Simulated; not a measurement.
Consider the redistribution: `[CH3][GeH]([F])[Br]` + `CC(C)(C)[NH][Zr]([F])([F])[F]` → `[CH3][GeH]([F])[NH]C(C)(C)C` + `[F][Zr]([F])([F])[Br]`.

Gas-phase electronic energies from the program, PBE0-D4/def2-TZVP geometries. CCSD(T)/CBS adds triple-zeta CCSD(T) − MP2 to the extrapolated MP2 energy (def2 sets, frozen cores). DFT in def2-TZVPP. HSE06 is defined as in plane-wave codes. def2 core potentials past Kr. For Br, Ge, Zr outer-core shells are correlated without core-valence functions, which leaves a few kJ/mol of doubt a bond. Scalar relativity is left out up to krypton. Each species was taken in one conformer, which may not be the lowest.

Is it downhill or uphill in electronic energy at CCSD(T)/CBS, and by how much? (Estimate.)

Computed: Downhill: ΔE = -0.20 eV.

What do these levels give: LDA (SPW92), revPBE-D4, PBE0-D4, HSE06-D4, BLYP, BHLYP, RPA@PBE/def2-TZVPP, HF/def2-SVP, MP2/def2-SVP, CCSD/def2-SVP, HF/def2-TZVPP, CCSD/CBS(def2)? (Best estimate.)

Computed: LDA (SPW92) -0.16, revPBE-D4 -0.14, PBE0-D4 -0.16, HSE06-D4 -0.15, BLYP -0.11, BHLYP -0.18, RPA@PBE/def2-TZVPP -0.19, HF/def2-SVP -0.22, MP2/def2-SVP -0.14, CCSD/def2-SVP -0.14, HF/def2-TZVPP -0.25, CCSD/CBS(def2) -0.20 eV.

Largest T1 diagnostic among the species: 0.016.

Leaving LDA and LC-ωPBE aside and taking each functional with its dispersion term where it has one, the values, not all of them listed here, spread over 0.08 eV, from B97M-V to BLYP-D4. LDA lies −0.04 eV from PBE without D4. From BLYP to BHLYP (50 % exact exchange), in def2-TZVPP and without D4, ΔE moves by −0.07 eV.

Wall-clock times of runs on species here (5 to 22 atoms): BLYP-D4/def2-TZVPP single point (4 runs), 1.6 to 8 s each on 4 to 6 threads, plus one NVIDIA H100 GPU for 2 of the runs; CCSD(T)/def2-TZVPP single point (4 runs), 38 s to 3 min each on 4 to 6 threads, plus one NVIDIA H100 GPU for 2 of the runs. They ran on AMD EPYC 7R13 or Arm Neoverse V2 (where recorded). Some hosts and some GPUs were shared, and the program was a development build.
